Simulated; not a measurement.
Reactions of C2H4BrFSi, SMILES `FC1(Br)C[SiH2]1`.

Calculated with an electronic-structure code (gas phase, PBE0-D4/def2-TZVP geometries, no zero-point term in ΔE). CCSD(T)/CBS adds triple-zeta CCSD(T) − MP2 to the extrapolated MP2 energy (def2 sets, frozen cores). This one scheme is used for every species, atoms too. DFT in def2-TZVPP. Open shells (•) are unrestricted, without spin–orbit coupling. Spin–orbit coupling would lower the free atoms: a little for C, F, Si; clearly for Br. Bonds to Br are less sure, by a few kJ/mol each and by 10 to 20 or more in all where they break to atoms, as the def2 sets lack core-valence functions. Scalar relativity is left out up to krypton. Each species was taken in one conformer, which may not be the lowest.

```csv
reaction,ωB97X-V (kJ/mol),CCSD/CBS(def2) (kJ/mol),PBE-D4 (kJ/mol),r2SCAN-D4 (kJ/mol)
`FC1(Br)C[SiH2]1` → `F/C(Br)=C\[SiH3]`,-55,-61,-52,-58
`FC1(Br)C[SiH2]1` + H₂ → `FC1C[SiH2]1` + HBr,-70,-74,-60,-64
`FC1(Br)C[SiH2]1` → Br• + 2 C• + F• + 4 H• + Si•,3097,3022,3176,3106
`FC1(Br)C[SiH2]1` + HCl → `ClC1(Br)C[SiH2]1` + H–F,-12,-26,-16,-10
`FC1(Br)C[SiH2]1` → `C=C[SiH](F)Br`,-406,-438,-382,-407
`FC1(Br)C[SiH2]1` + H–F → `FC1(F)C[SiH2]1` + HBr,0,14,8,2
`FC1(Br)C[SiH2]1` → `F[C@H]1C[Si@@H]1Br`,-138,-143,-132,-139
`FC1(Br)C[SiH2]1` → `F[Si]1(Br)CC1`,-358,-375,-340,-362
```

**Question.** Give the CCSD(T)/CBS values in the same order. (Best estimate.)

**Answer.** Computed: -60, -67, 3083, -29, -431, 18, -140, -370 kJ/mol.

Largest T1 diagnostic: 0.013, for `FC1(F)C[SiH2]1`.

Wall-clock times of runs on species here (2 to 9 atoms): PBE-D4/def2-TZVPP single point (12 runs), 0.1 to 4.7 s each on 2 to 4 threads; PBE0-D4/def2-TZVP vibrational analysis (9 runs), 0.15 s to 3.2 min each on 2 to 4 threads, plus one NVIDIA H100 GPU for one of the runs. They ran on various AMD EPYC, Arm Neoverse and Intel Xeon processors (where recorded). Some hosts and some GPUs were shared, so the times are rough. The program was a development build.
